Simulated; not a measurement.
Reactions of `OB(O)F`.

Isolated molecules relaxed with PBE0-D4/def2-TZVP; ΔE leaves out vibrations. CBS: MP2 limit from def2 TZ/QZ plus the TZ coupled-cluster correction, frozen cores. This one scheme is used for every species. Functionals use def2-TZVPP. def2 core potentials past Kr. For Br, Se, Te outer-core shells are correlated without core-valence functions, which leaves a few kJ/mol of doubt a bond. Scalar relativity is left out up to krypton. One conformer a species, not always the lowest.

| reaction | CCSD(T)/CBS(def2) (kJ/mol) |
| --- | --- |
| `OB(O)F` + `C=N` → `C=NB(O)F` + H₂O | 67 |
| `OB(O)F` + `O[SiH3]` → `OB(F)O[SiH3]` + H₂O | ? |
| `OB(O)F` + HBr → `OB(F)Br` + H₂O | ? |
| `OB(O)F` + `CCO` → `CCOB(O)O` + H–F | 9 |
| `OB(O)F` + NH₃ → `NB(O)F` + H₂O | 29 |
| `OB(O)F` + `[SiH3]S` → `OB(F)[SiH2]S` + H₂O | 142 |
| `OB(O)F` + HCl → `OB(O)Cl` + H–F | 54 |
| `OB(O)F` + `C[SiH2][TeH]` → `C[SiH2][Te]B(O)O` + H–F | 94 |
| `OB(O)F` + `FC(F)(F)[SeH]` → `OB(O)[Se]C(F)(F)F` + H–F | 78 |
| `OB(O)F` + `CNC` → `CN(C)B(O)F` + H₂O | ? |

Fill in the missing values. (Best estimate.)

The calculation gave: `OB(O)F` + `O[SiH3]` → `OB(F)O[SiH3]` + H₂O: -6.7 kJ/mol; `OB(O)F` + HBr → `OB(F)Br` + H₂O: +51.8 kJ/mol; `OB(O)F` + `CNC` → `CN(C)B(O)F` + H₂O: +20.3 kJ/mol.

Largest T1 diagnostic: 0.013, for `C=NB(O)F`.

Wall times of runs on species here: PBE0-D4/def2-TZVP vibrational analysis (19 runs), 0.8 s to 4.2 min each. They ran on 2 to 4 threads of various AMD EPYC and Arm Neoverse processors (where recorded), plus one NVIDIA H100 GPU for one of the runs. Some shared hosts and GPUs; development build.
